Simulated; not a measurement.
Values are calculated unless marked as measured or tabulated.
All-electron atom: the darmstadtium ion Ds95+ in [Ne] 3s2 3p3. Level of theory: scalar-relativistic Kohn-Sham, PBEsol, spin-polarised, spherical densities, point nucleus; open shells are filled with parallel spins first (spin-orbit coupling, left out, can overturn this in heavy ions) (a radial shooting solver on a logarithmic mesh with Libxc functionals).

Unscreened Slater integrals over Kohn-Sham orbitals (cm^-1). They are taken over the spin-up orbitals. Empty in this configuration: 3d.

F0(3p,3p): 1772600
F2(3p,3p): 874410
F0(3p,3s): 1821100
G1(3p,3s): 1173600
F0(3p,2p): 2354300
F2(3p,2p): 613830
G0(3p,2p): 254170
G2(3p,2p): 280570
F0(3p,2s): 2343400
G1(3p,2s): 217430
F0(3p,3d): 1840500
F2(3p,3d): 880880
G1(3p,3d): 934760
G3(3p,3d): 629220
F0(3s,3s): 1879700
F0(3s,2p): 2434800
G1(3s,2p): 274670
F0(3s,2s): 2441400
G0(3s,2s): 223530
F0(3s,3d): 1905300
G2(3s,3d): 825970
F0(2p,2p): 4763500
F2(2p,2p): 2217600
F0(2p,2s): 4721400
G1(2p,2s): 2810500
F0(2p,3d): 2481400
F2(2p,3d): 758930
G1(2p,3d): 725700
G3(2p,3d): 417150
F0(2s,2s): 4752300
F0(2s,3d): 2486300
G2(2s,3d): 534260
F0(3d,3d): 1968600
F2(3d,3d): 1022000
F4(3d,3d): 662370

Derived for the open shells (J is the average intra-shell exchange parameter used in DFT+U). 3p: J = F2/5 = 174900 cm^-1.

Run time: the calculation behind this needed 0.14 s of wall time on one thread (processor not recorded).
